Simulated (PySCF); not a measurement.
Isomers of CH6N2Si. All species are isolated molecules in the gas phase. One relaxed conformer stands for each flexible species; it need not be the lowest. Strings in code marks are SMILES.

Method: PySCF 2.14.0 with PBE0-D4/def2-TZVP. All candidates: neutral, multiplicity 1. Excitations are Tamm–Dancoff values on a coarser integration grid. The basis has no diffuse functions, so Rydberg states are missing or too high.

The HOMO is -6.95 eV and the S1 excitation (TDA) is 4.11 eV. The HOMO–LUMO gap is 6.16 eV.

Q: Which member has these values?
A) `C1N[SiH2]N1`
B) `N/C=[SiH]\N`
C) `C=N[SiH2]N`

A: C, `C=N[SiH2]N`. The others give `N/C=[SiH]\N`: -4.94 eV, 4.24 eV, 3.98 eV; `C1N[SiH2]N1`: -6.49 eV, 5.09 eV, 6.51 eV
